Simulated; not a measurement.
Ionisation ladder of silver, from Ag I to Ag XI. Each ion is in the ground configuration listed by NIST, and IE = E(next ion) - E(this ion). Calculated with a radial shooting solver on a logarithmic mesh with Libxc functionals: Dirac Kohn-Sham, PBE, spin-unpolarised, spherical densities, finite nucleus; open shells fill j = l - 1/2 first; Fermi nuclear charge, rms radius 4.5454 fm.

| species | configuration | IE, Delta-SCF (eV) | <r> HOMO (bohr) | IE, NIST (eV) | kind | error (eV) |
|---|---|---|---|---|---|---|
| Ag I | [Kr] 4d10 5s1 | 7.759 | 3.17 | 7.576 | exp. | +0.183 |
| Ag II | [Kr] 4d10 | 21.868 | 1.40 | 21.484 | exp. | +0.384 |
| Ag III | [Kr] 4d9 | 35.902 | 1.32 | 34.8 | semi-emp. | +1.102 |
| Ag IV | [Kr] 4d8 | 51.378 | 1.25 | 49 | theory | +2.378 |
| Ag V | [Kr] 4d7 | 68.072 | 1.20 | 65 | theory | +3.072 |
| Ag VI | [Kr] 4d6 | 85.838 | 1.16 | 82 | theory | +3.838 |
| Ag VII | [Kr] 4d5 | 104.57 | 1.12 | 106 | theory | -1.4 |
| Ag VIII | [Kr] 4d4 | 125.15 | 1.08 | 125 | theory | +0.1 |
| Ag IX | [Kr] 4d3 | 145.72 | 1.05 | 145 | theory | +0.6 |
| Ag X | [Kr] 4d2 | 167.09 | 1.03 | 167 | theory | +0.1 |
| Ag XI | [Kr] 4d1 | 189.19 | 1.00 | 188 | theory | +1.2 |

Reference values: NIST Atomic Spectra Database (exp. = measured, semi-emp. = semi-empirical, theory = theoretical value adopted there). The ionisation energy per charge of the ion left behind rises most, in proportion, at Ag II ([Kr] 4d10), from 7.759 to 10.934 eV. Against the entries that are not theoretical the mean signed error is +2.5 % and the largest +3.2 %. Spin polarisation and multiplet splitting are left out, so open shells lie too high by an amount that depends on their filling.

Beside tabulated values, note that spin-unpolarised runs miss the spin-polarisation part of the exchange energy of open shells.

Run times: 12 timed runs behind this needed 0.08 to 2.8 s of wall time each (median 0.1 s), on one thread (processor not recorded).
